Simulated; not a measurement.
Reactions of CH7FO2Si2 (`C[SiH](O)[SiH](O)F`).

Calculated with an electronic-structure code (gas phase, PBE0-D4/def2-TZVP geometries, no zero-point term in ΔE). CBS: MP2 limit from def2 TZ/QZ plus the TZ coupled-cluster correction, frozen cores. This one scheme is used for every species. Functionals use def2-TZVPP. Open shells (•) are unrestricted, without spin–orbit coupling. For Ge outer-core shells are correlated without core-valence functions, which leaves a few kJ/mol of doubt a bond. Scalar relativity is left out up to krypton. One conformer a species, not always the lowest.

```tsv
reaction	r2SCAN-D4 (kJ/mol)	ωB97M-V (kJ/mol)	CCSD(T)/CBS(def2) (kJ/mol)
`C[Si@H](O)[Si@H](O)F` → `CO[SiH2][SiH](O)F`	107	106	105
`C[Si@H](O)[Si@H](O)F` + `O[SiH](Cl)Cl` → `C[SiH](O)O` + `O[SiH](F)[SiH](Cl)Cl`	-9	-9	-10
`C[Si@H](O)[Si@H](O)F` + `CO[Si](O)(O)O` → `CO[SiH](C)O` + `O[SiH](F)[Si](O)(O)O`	1	-1	0
`C[Si@H](O)[Si@H](O)F` → `O[SiH](O)C[SiH2]F`	-39	-48	-44
`C[Si@H](O)[Si@H](O)F` + `C[Si](O)(O)O` → `C[SiH](O)O[Si](C)(O)O` + `O[SiH2]F`	-145	-153	-153
`C[Si@H](O)[Si@H](O)F` + `BS` → `C[SiH](O)S` + `B[SiH](O)F`	47	40	39
`C[Si@H](O)[Si@H](O)F` + `O[SiH](F)[NH][GeH3]` → `C[N]([GeH3])[SiH](O)F` + `O[SiH2][SiH](O)F`	92	89	88
`C[Si@H](O)[Si@H](O)F` + H₂ → `C[SiH2][SiH](O)F` + H₂O	72	69	65
`C[Si@H](O)[Si@H](O)F` → `O[SiH]F`• + `C[SiH]O`•	310	343	341
`C[Si@H](O)[Si@H](O)F` + `O[SiH2]N[SiH3]` → `O[SiH2]N[SiH](O)F` + `C[SiH](O)[SiH3]`	-43	-40	-42
```

Largest T1 diagnostic: 0.015, for `BS`.

Wall-clock times of runs on species here (2 to 18 atoms): PBE0-D4/def2-TZVPP single point (26 runs), 0.05 to 16 s each on 2 to 4 threads, plus one NVIDIA H100 GPU for 7 of the runs; PBE0-D4/def2-TZVP vibrational analysis (16 runs), 0.15 s to 4.6 min each on 2 to 4 threads, plus one NVIDIA H100 GPU for 2 of the runs. They ran on various AMD EPYC and Arm Neoverse processors (where recorded). Some hosts and some GPUs were shared with other jobs. The program was a development build.
